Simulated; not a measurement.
Harmonic frequencies (cm⁻¹) at PBE0-D4/def2-TZVP from the program: 166, 248, 450, 457, 694, 723, 777, 890, 908, 955, 1057, 1108, 1284, 1612, 1874, 3248, 3273, 3315.

(1) Which molecule is it?
A. `F[B]1[AlH][SiH2]S1`
B. `C=C1C=C1Cl`
C. `ClC=C1C=C1`
D. `ClC1=CC=C1`

## Answers

(1) C.

Wall-clock times of runs on species here: PBE0-D4/def2-TZVP vibrational analysis (4 runs), 2 to 2.4 min each. They ran on 2 threads of various Arm Neoverse and Intel Xeon processors. Shared hosts; development build.
